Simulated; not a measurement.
Cost and result up the ladder for Ta(NSiMe3)Cl3 (C3H9Cl3NSiTa) (18 atoms). The state is a singlet with charge 0. Geometry: PBE0-D4/def2-SVP.

```xyz
18

Ta    1.0324    2.3173   -1.5317
N     0.4324    0.9484   -0.6249
Si   -0.1904   -0.4349    0.2881
C     0.5344   -1.9835   -0.4766
C    -2.0574   -0.4064    0.1396
C     0.3592   -0.2261    2.0665
H     1.6339   -1.9708   -0.4214
H     0.1760   -2.8835    0.0487
H     0.2466   -2.0691   -1.5358
H    -2.5067   -1.2510    0.6864
H    -2.4695    0.5266    0.5542
H    -2.3678   -0.4780   -0.9143
H     1.4576   -0.2016    2.1374
H    -0.0314    0.7121    2.4900
H    -0.0048   -1.0597    2.6887
Cl    0.2930    4.1968   -0.4199
Cl    0.1318    2.1298   -3.6457
Cl    3.3307    2.1336   -1.5294
```

The program on 4 threads of Intel Xeon 6975P-C on a shared host. Times are rough, and most runs start from the orbitals of an earlier one. PBE0-D4/def2-TZVP serves as the yardstick here, not as an exact answer. Differences are given only for rows in sets of like size (and for xTB, whose basis is part of the method), since another set adds its own error. Binding counts from free atoms at the same level (Ta quartet, N quartet, Si triplet, C triplet, H doublet, Cl doublet; other spins of the atoms weren't run), without zero-point energy or a counterpoise term.

In the def2 sets Ta takes a core potential; there is no spin–orbit coupling. Correlated methods freeze 24 core orbitals; core or outer-core shells of Ta are correlated, in sets that lack core-valence functions.

Correlated methods converge slowly with the basis.

```csv
level,functions,wall time,binding energy per atom (eV),difference from PBE0-D4/def2-TZVP (eV)
PBE-D4/def2-SVP,205,2.3 s,4.23,–
LDA (SPW92)/def2-TZVP,366,2.6 s,4.68,0.54
PBE0-D4/def2-SVP,205,3.8 s,4.15,–
PBE-D4/def2-TZVP,366,4.1 s,4.22,0.08
BLYP-D4/def2-TZVP (with forces),366,5.5 s,4.12,-0.02
r2SCAN-D4/def2-TZVP,366,7.5 s,4.16,0.02
PBE0-D4/def2-TZVP,366,12 s,4.14,0.00
MP2/def2-TZVP,366,15 s,4.11,-0.03
```
